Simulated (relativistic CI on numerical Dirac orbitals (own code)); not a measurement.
# Inner-shell lines of Pm36+

Calculated at this level of theory: Dirac-Coulomb-Breit CI, KLI orbitals optimised for each configuration, a model potential for QED, unscaled Slater integrals (own radial code, finite nucleus).

Configuration list (outside the closed core 1s2 2s2 3s2 3p6): 2p6.3d7, 2p5.3d8, 2p5.3d7.4s. Levels of other configurations are missing.

The table holds the strongest lines. The upper levels have an inner-shell vacancy. Auger decay, open to those above the ionisation limit, is not computed, and radiative decays to configurations outside the model are missing too. Absolute energies can be off by a few tenths of a per cent, so close lines can change order. LS names give the leading component, which can be well under half, for lower levels too. Brackets number the levels in order of energy.

| λ (Å) | Upper | Lower | A (s⁻¹) | gA (s⁻¹) |
| --- | --- | --- | --- | --- |
| 2.23891 | 2p5.3d8 4G°_9/2 [28] | 2p6.3d7 2G_9/2 [5] | 1.75e+14 | 1.75e+15 |
| 2.23634 | 2p5.3d8 2G°_7/2 [36] | 2p6.3d7 2G_7/2 [10] | 4.14e+14 | 3.31e+15 |
| 2.23627 | 2p5.3d8 2F°_5/2 [43] | 2p6.3d7 2D_3/2 [14] | 2.24e+14 | 1.35e+15 |
| 2.23488 | 2p5.3d8 2H°_11/2 [35] | 2p6.3d7 2H_11/2 [9] | 2.37e+14 | 2.84e+15 |
| 2.23467 | 2p5.3d8 4F°_9/2 [23] | 2p6.3d7 4F_9/2 [1] | 5.23e+14 | 5.23e+15 |
| 2.23455 | 2p5.3d8 4F°_7/2 [30] | 2p6.3d7 4F_7/2 [4] | 2.74e+14 | 2.20e+15 |
| 2.23428 | 2p5.3d8 4D°_5/2 [34] | 2p6.3d7 4P_5/2 [7] | 2.76e+14 | 1.65e+15 |
| 2.23341 | 2p5.3d8 2P°_3/2 [48] | 2p6.3d7 2D_5/2 [18] | 6.26e+14 | 2.50e+15 |
| 2.23339 | 2p5.3d8 2D°_5/2 [47] | 2p6.3d7 2F_7/2 [17] | 5.05e+14 | 3.03e+15 |
| 2.23311 | 2p5.3d8 2D°_5/2 [26] | 2p6.3d7 2D_5/2 [3] | 5.00e+14 | 3.00e+15 |
| 2.23258 | 2p5.3d8 2G°_7/2 [45] | 2p6.3d7 2H_9/2 [15] | 6.14e+14 | 4.91e+15 |
| 2.23208 | 2p5.3d8 4D°_3/2 [44] | 2p6.3d7 4F_5/2 [12] | 3.93e+14 | 1.57e+15 |
| 2.23162 | 2p5.3d8 2D°_3/2 [42] | 2p6.3d7 2F_5/2 [11] | 4.42e+14 | 1.77e+15 |
| 2.23153 | 2p5.3d8 2F°_5/2 [31] | 2p6.3d7 4F_7/2 [4] | 2.29e+14 | 1.37e+15 |
| 2.23148 | 2p5.3d8 2P°_3/2 [29] | 2p6.3d7 2D_5/2 [3] | 6.07e+14 | 2.43e+15 |
| 2.23121 | 2p5.3d8 2P°_3/2 [27] | 2p6.3d7 2P_3/2 [2] | 3.49e+14 | 1.39e+15 |
| 2.23096 | 2p5.3d8 2G°_9/2 [40] | 2p6.3d7 2H_11/2 [9] | 7.36e+14 | 7.36e+15 |
| 2.23041 | 2p5.3d8 4S°_3/2 [38] | 2p6.3d7 4P_5/2 [7] | 7.29e+14 | 2.92e+15 |
| 2.22921 | 2p5.3d8 2F°_7/2 [39] | 2p6.3d7 2G_9/2 [5] | 7.37e+14 | 5.90e+15 |
| 2.2291 | 2p5.3d8 4D°_7/2 [25] | 2p6.3d7 4F_9/2 [1] | 7.92e+14 | 6.33e+15 |
| 2.22848 | 2p5.3d8 4D°_5/2 [37] | 2p6.3d7 4F_7/2 [4] | 3.59e+14 | 2.15e+15 |
| 2.22811 | 2p5.3d8 2F°_5/2 [43] | 2p6.3d7 2G_7/2 [10] | 3.07e+14 | 1.84e+15 |
| 2.04231 | 2p5.3d8 2F°_7/2 [60] | 2p6.3d7 2D_5/2 [18] | 2.83e+14 | 2.27e+15 |
| 2.04212 | 2p5.3d8 2P°_3/2 [61] | 2p6.3d7 2D_5/2 [18] | 4.14e+14 | 1.66e+15 |
| 2.03993 | 2p5.3d8 2G°_9/2 [50] | 2p6.3d7 2H_11/2 [9] | 4.80e+14 | 4.80e+15 |
| 2.03979 | 2p5.3d8 4D°_7/2 [49] | 2p6.3d7 4P_5/2 [7] | 2.71e+14 | 2.17e+15 |
| 2.03899 | 2p5.3d8 2F°_5/2 [52] | 2p6.3d7 2G_7/2 [10] | 4.36e+14 | 2.62e+15 |
| 2.03891 | 2p5.3d8 4D°_7/2 [49] | 2p6.3d7 2G_9/2 [5] | 1.96e+14 | 1.56e+15 |
| 2.03875 | 2p5.3d8 2H°_9/2 [58] | 2p6.3d7 2H_9/2 [15] | 3.07e+14 | 3.07e+15 |
| 2.03839 | 2p5.3d8 2D°_5/2 [59] | 2p6.3d7 2F_7/2 [17] | 3.42e+14 | 2.05e+15 |
| 2.03786 | 2p5.3d8 2D°_3/2 [63] | 2p6.3d7 2D_3/2 [19] | 7.11e+14 | 2.84e+15 |
| 2.03785 | 2p5.3d8 2G°_9/2 [50] | 2p6.3d7 2G_9/2 [5] | 2.17e+14 | 2.17e+15 |
| 2.03674 | 2p5.3d8 4D°_7/2 [49] | 2p6.3d7 4F_7/2 [4] | 2.29e+14 | 1.83e+15 |
| 2.03492 | 2p5.3d8 2D°_5/2 [59] | 2p6.3d7 4F_5/2 [12] | 2.28e+14 | 1.37e+15 |
| 2.03451 | 2p5.3d8 2F°_7/2 [60] | 2p6.3d7 2H_9/2 [15] | 4.28e+14 | 3.42e+15 |

The calculation behind this took 0.34 s of wall time on one thread (processor not recorded).
